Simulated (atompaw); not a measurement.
**Plane-wave convergence, PAW (atompaw) potential for magnesium**

* Element: magnesium
* Generator: atompaw 4.2.0.5
* Type: PAW
* Functional: PBE
* Relativity: non-relativistic
* Frozen core: [He]
* Valence charge: 10
* Reference configuration: 2s2 2p6 3s2 3p0
* Partial waves: 2s (bound): rc 1.15 bohr; 3s (bound): rc 1.50 bohr; 2p (bound): rc 0.90 bohr; 3p (bound, empty): rc 1.50 bohr
* Local potential: bessel scheme, radius 1.35 bohr
* Core correction: smooth core density matched at 1.20 bohr
* Augmentation charge: besselshape compensation charge, radius 1.40 bohr; PAW radius 1.50 bohr; waves and projectors: custom rrkj vanderbiltortho

The pseudo-atom Hamiltonian at the reference potential is diagonalised in spherical Bessel functions j_l(qr) that vanish at 20 bohr, with q² up to the cutoff. All-electron valence levels (Ry): 2s -5.8470, 3s -0.3454, 2p -3.4291, 3p -0.0983.

Task: How do the lowest levels (Ry) of each channel move with the cutoff, and are there ghosts?

Result:

```json
{"cutoff (Ry)": "8", "s #1": "-5.4585", "s #2": "-0.2366", "p #1": "-2.3176", "p #2": "-0.0387", "p #3": "0.0643", "d #1": "0.0530", "f #1": "0.1079", "f #2": "0.2294", "Σ f·Δε (mRy)": "7663.7"}
{"cutoff (Ry)": "21", "s #1": "-5.7906", "s #2": "-0.2853", "p #1": "-2.8138", "p #2": "-0.0515", "p #3": "0.0587", "d #1": "0.0529", "f #1": "0.1079", "f #2": "0.2294", "Σ f·Δε (mRy)": "3924.9"}
{"cutoff (Ry)": "45", "s #1": "-5.8463", "s #2": "-0.3445", "p #1": "-3.0784", "p #2": "-0.0846", "p #3": "0.0480", "d #1": "0.0529", "f #1": "0.1079", "f #2": "0.2294", "Σ f·Δε (mRy)": "2107.8"}
{"cutoff (Ry)": "70", "s #1": "-5.8468", "s #2": "-0.3452", "p #1": "-3.3937", "p #2": "-0.0978", "p #3": "0.0449", "d #1": "0.0529", "f #1": "0.1079", "f #2": "0.2294", "Σ f·Δε (mRy)": "213.4"}
{"cutoff (Ry)": "120", "s #1": "-5.8469", "s #2": "-0.3454", "p #1": "-3.4282", "p #2": "-0.0982", "p #3": "0.0447", "d #1": "0.0529", "f #1": "0.1079", "f #2": "0.2294", "Σ f·Δε (mRy)": "5.8"}
{"cutoff (Ry)": "230", "s #1": "-5.8470", "s #2": "-0.3454", "p #1": "-3.4291", "p #2": "-0.0983", "p #3": "0.0447", "d #1": "0.0529", "f #1": "0.1079", "f #2": "0.2294", "Σ f·Δε (mRy)": "0.4"}
{"cutoff (Ry)": "400", "s #1": "-5.8470", "s #2": "-0.3454", "p #1": "-3.4291", "p #2": "-0.0983", "p #3": "0.0447", "d #1": "0.0529", "f #1": "0.1079", "f #2": "0.2294", "Σ f·Δε (mRy)": "0.0"}
```

Result: no extra level below or beside the all-electron valence levels (s, p, d, f tested); 10 mRy is reached at 100 Ry and 1 mRy at 180 Ry.

Time and hardware: the atompaw run behind this needed 0.52 s of wall time on one thread (processor not recorded).
